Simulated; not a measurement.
Reactions of `[F][Zr]([F])([F])[I]`.

Calculated with an electronic-structure code (gas phase, PBE0-D4/def2-TZVP geometries, no zero-point term in ΔE). CCSD(T)/CBS adds triple-zeta CCSD(T) − MP2 to the extrapolated MP2 energy (def2 sets, frozen cores). This one scheme is used for every species. def2 core potentials past Kr. For Ag, Br, Ga, I, Zr outer-core shells are correlated without core-valence functions, which leaves a few kJ/mol of doubt a bond. Scalar relativity is left out up to krypton. Each species was taken in one conformer, which may not be the lowest.

Order these by ΔE at CCSD(T)/CBS, lowest first. (An estimate is asked.)
A. `[F][Zr]([F])([F])[I]` + `O=C=[N][Ga]([F])[F]` → `O=C=[N][Zr]([F])([F])[F]` + `[F][Ga]([F])[I]`
B. `[F][Zr]([F])([F])[I]` + `N=C=O` → `O=C=[N][Zr]([F])([F])[F]` + HI
C. `[F][Zr]([F])([F])[I]` + `[CH3][GaH2]` → `[CH3][Zr]([F])([F])[F]` + `[GaH2][I]`
D. `[F][Zr]([F])([F])[I]` + `Cl[Si](Cl)(Cl)Cl` → `[F][Zr]([F])([F])[Cl]` + `Cl[Si](Cl)(Cl)I`
E. `[F][Zr]([F])([F])[I]` + `CN(C)B(O)Br` → `C[N](C)[Zr]([F])([F])[I]` + `OB(F)Br`
F. `[F][Zr]([F])([F])[I]` + `[Ag][I]` → `[F][Zr]([F])([I])[I]` + `[F][Ag]`
G. `[F][Zr]([F])([F])[I]` + `[SiH3]CS` → `[F][Zr]([F])([F])[SH]` + `[SiH3]CI`

A (-9.4 kcal/mol), D (+0.7 kcal/mol), B (+3.9 kcal/mol), C (+8.1 kcal/mol), G (+10.5 kcal/mol), E (+17.1 kcal/mol), F (+49.2 kcal/mol).

Largest T1 diagnostic: 0.023, for `[F][Ag]`.

Wall-clock times of runs on species here: PBE0-D4/def2-TZVP vibrational analysis (20 runs), 3.6 s to 4.2 min each. They ran on 2 to 4 threads of various AMD EPYC, Arm Neoverse and Intel Xeon processors (where recorded), plus one NVIDIA H100 GPU for one of the runs. Some shared hosts and GPUs; development build.
